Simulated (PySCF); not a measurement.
Compound: C5H7SSi2 (doublet state).
Atom-mapped SMILES: `[CH:1]#[C:2][Si@H:3]([C:4]#[C:5][CH3:6])[S:7][SiH2:8]` (hydrogens: H9 on C1; H10 on Si3; H11, H12, H13 on C6; H14, H15 on Si8)

Cartesian coordinates in Å at the GFN2-xTB level; atoms count from 1:
```xyz
15
C5H7SSi2 angstrom
C      0.7450    3.5232    1.4767
C      0.6798    2.5717    0.7455
Si     0.6387    1.0970   -0.3621
C     -0.7909    0.0041    0.0277
C     -1.6892   -0.7481    0.3124
C     -2.7770   -1.6366    0.6467
S      2.4797    0.0181    0.0825
Si     2.4164   -1.5851   -1.3301
H      0.7979    4.3582    2.1146
H      0.6579    1.4775   -1.7745
H     -3.0585   -1.4997    1.6907
H     -2.4716   -2.6719    0.4947
H     -3.6408   -1.4244    0.0166
H      3.5435   -2.4306   -0.9833
H      2.4649   -1.0455   -2.6836
```

The hyperfine couplings belong to this conformer and change with its torsions.

Computed, not measured: PySCF, UKS B3LYP, pcH-1 on C H S Si, non-relativistic, mean-field spin-orbit, GIAO. Geometry: GFN2-xTB, one conformer, isolated molecule. Couplings are sensitive to structure, and on GFN2-xTB geometries they can be far from those on DFT ones, by a factor of two or more for some ions and for spin on atoms past the first row.

Task: How many α and β electrons are there, and what is ⟨S²⟩ of the pure spin state?

Result: Nα = 41, Nβ = 40 (81 in all), and S(S+1) = 0.75 for S = 1/2.

Mulliken spin populations, one withheld:

| atom | bound to | population |
| --- | --- | --- |
| C1 | C2, H9 | +0.0002 |
| C2 | C1, Si3 | -0.0008 |
| Si3 | C2, C4, S7, H10 | +0.0019 |
| C4 | Si3, C5 | -0.0008 |
| C5 | C4, C6 | +0.0051 |
| C6 | C5, H11, H12, H13 | 0.0000 |
| S7 | Si3, Si8 | +0.1047 |
| Si8 | S7, H14, H15 | ? |
| H9 | C1 | 0.0000 |
| H10 | Si3 | -0.0001 |
| H11 | C6 | +0.0003 |
| H12 | C6 | 0.0000 |
| H13 | C6 | +0.0002 |
| H14 | Si8 | +0.0099 |
| H15 | Si8 | +0.0339 |

Task: Fill in the missing population.

Result: The populations add up to Nα − Nβ = 1, and the others sum to 0.1545, so Si8 holds +0.846.

Task: How is the spin shared among the elements?

Result: Silicon +0.85, sulfur +0.10, hydrogen +0.04, carbon 0.00. The positive populations sum to 1.00, the negative ones to 0.00.

Task: The run gives ⟨S²⟩ = 0.7517. What does that say of the overlap of α and β orbitals, and of the weight of higher spin?

Result: For a single determinant ⟨S²⟩ = S(S+1) + Nβ − Σ|⟨iα|jβ⟩|², so the squared overlaps of occupied orbitals sum to 40 − 0.0017 = 39.9983. If the quartet state (S + 1) were the only admixture, its weight would be 0.0017/(2S + 2) = 0.06 %. For Kohn–Sham this describes the determinant of the orbitals, not the true wave function.

Task: What Fermi-contact NMR shifts do the couplings of C2, Si3, C4, C5, H11/H12/H13 imply at 298 K (Curie law, g = gₑ)?

Result: δ = a_FC·h·gₑ μB S(S+1)/(3 g_N μN kT), with k/h = 20836.6 MHz/K:

```json
{"nuclei": "C2", "isotope": "13C", "a_FC (MHz)": "-0.96", "g_N": "1.4048", "contact shift (ppm)": "-102"}
{"nuclei": "Si3", "isotope": "29Si", "a_FC (MHz)": "-15.09", "g_N": "-1.1106", "contact shift (ppm)": "+2012"}
{"nuclei": "C4", "isotope": "13C", "a_FC (MHz)": "0.44", "g_N": "1.4048", "contact shift (ppm)": "+46"}
{"nuclei": "C5", "isotope": "13C", "a_FC (MHz)": "1.89", "g_N": "1.4048", "contact shift (ppm)": "+199"}
{"nuclei": "H11/H12/H13", "isotope": "1H", "a_FC (MHz)": "0.30", "g_N": "5.5857", "contact shift (ppm)": "+8"}
```

All at the stated temperature. Entries for several nuclei are means.

Nuclei that the bonding pattern makes equivalent are averaged, as if the motion that swaps them (rotation, inversion, ring flip) were fast.

Time: 2.3 min wall (grids of density and orbitals included); peak memory 1.1 GiB. Hardware: an Arm Neoverse V2 with one thread, shared host.
